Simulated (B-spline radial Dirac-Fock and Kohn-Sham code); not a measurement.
# Energy-loss ionisation edge O2 (5p1/2) of Re

System: the free rhenium atom, configuration 1s2 2s2 2p6 3s2 3p6 3d10 4s2 4p6 4d10 4f14 5s2 5p6 5d5 6s2. Calculated with a radial B-spline solver, using the first Born approximation with generalised oscillator strengths from a Dirac-Hartree-Slater potential (longitudinal and transverse terms; continuum final states only, so no white lines or fine structure). The edge is taken at 60.37 eV (orbital energy of the model).

Generalised oscillator strength df/dE of the whole subshell in 10⁻³ per eV, against momentum transfer:

```
q (1/a₀)  6 eV above  15 eV above  40 eV above  150 eV above
  0.0400        16.0         11.3         3.90         0.431
  0.0527        16.0         11.3         3.91         0.431
  0.0695        16.0         11.3         3.93         0.432
  0.0916        16.1         11.4         3.97         0.433
   0.121        16.1         11.5         4.04         0.435
   0.159        16.2         11.6         4.16         0.438
   0.210        16.4         11.9         4.37         0.444
   0.277        16.6         12.4         4.72         0.455
   0.365        17.0         13.1         5.33         0.474
   0.481        17.5         14.3         6.35         0.510
   0.634        18.2         16.0         8.01         0.578
   0.836        18.5         17.9         10.6         0.717
    1.10        17.7         18.9         13.9          1.02
    1.45        14.4         17.2         16.6          1.76
    1.91        8.91         11.7         15.5          3.57
    2.52        4.04         5.50         9.17          7.11
    3.33        1.56         2.04         3.54          8.67
    4.39       0.382        0.512        0.960          4.34
    5.78      0.0174       0.0265       0.0679         0.977
    7.62     0.00280      0.00357      0.00472        0.0449
    10.0     0.00150      0.00225      0.00418       0.00864
    13.2    0.000474     0.000732      0.00139       0.00293
    17.5    2.94e-05     7.51e-05     0.000214      0.000544
    23.0    1.05e-05     1.56e-05     3.05e-05      7.44e-05
    30.3    3.50e-06     4.82e-06     8.67e-06      2.04e-05
    40.0    7.74e-07     1.08e-06     1.71e-06      3.89e-06
```

As q goes to zero the values tend to the optical oscillator strength. At 150 eV above the edge the largest value on this grid is at q = 3.33 per a₀; a free electron at rest would take up the loss of 210 eV at q = 3.93 per a₀, where the Bethe ridge forms once the loss is well above the edge energy.
